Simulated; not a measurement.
`[SiH3]N[SiH2][SeH]` + `C=C(S)Cl` → `[SiH3]N[SiH2]S` + `C=C(Cl)[SeH]`  (formal exchange of groups at the Si–Se bond)

Gas-phase electronic energies from the program, PBE0-D4/def2-TZVP geometries. CCSD(T)/CBS adds triple-zeta CCSD(T) − MP2 to the extrapolated MP2 energy (def2 sets, frozen cores). DFT in def2-TZVPP. B3LYP here is the variant with VWN-RPA as its local correlation; programs differ in this. For Se outer-core shells are correlated without core-valence functions, which leaves a few kJ/mol of doubt a bond. Scalar relativity is left out up to krypton. One conformer a species, not always the lowest.

**Question.** Is it downhill or uphill in electronic energy at CCSD(T)/CBS, and by how much? (Best estimate.)

**Answer.** The program gave: Uphill: ΔE = +2.9 kJ/mol.

**Question.** What do these levels give: PBE-D4, B3LYP-D4, B2PLYP, PBE, HF/def2-TZVPP, MP2/def2-TZVPP, SCS-MP2/def2-TZVPP, CCSD/def2-TZVPP, CCSD(T)/def2-TZVPP, HF/def2-QZVPP, MP2/def2-QZVPP, CCSD/CBS(def2)? (An estimate is asked.)

**Answer.** The program gave: PBE-D4 4.6, B3LYP-D4 3.6, B2PLYP 0.6, PBE 3.6, HF/def2-TZVPP 2.6, MP2/def2-TZVPP -1.3, SCS-MP2/def2-TZVPP -1.8, CCSD/def2-TZVPP -1.0, CCSD(T)/def2-TZVPP -1.2, HF/def2-QZVPP 2.4, MP2/def2-QZVPP 1.0, CCSD/CBS(def2) 3.0 kJ/mol.

Largest T1 diagnostic among the species: 0.011.

In def2-TZVPP, CCSD(T) changes the Hartree–Fock value by −3.7 kJ/mol (the triples alone add −0.1 kJ/mol) and MP2 changes it by −3.9 kJ/mol.

Wall times of runs on species here (7 to 11 atoms): PBE-D4/def2-TZVPP single point (4 runs), 2 to 3.4 s each on 2 to 4 threads; PBE0-D4/def2-TZVP vibrational analysis (2 runs), 75 s to 2.5 min each on 2 threads. They ran on Arm Neoverse V1 or Arm Neoverse V2. The hosts were shared with other jobs. The program was a development build.
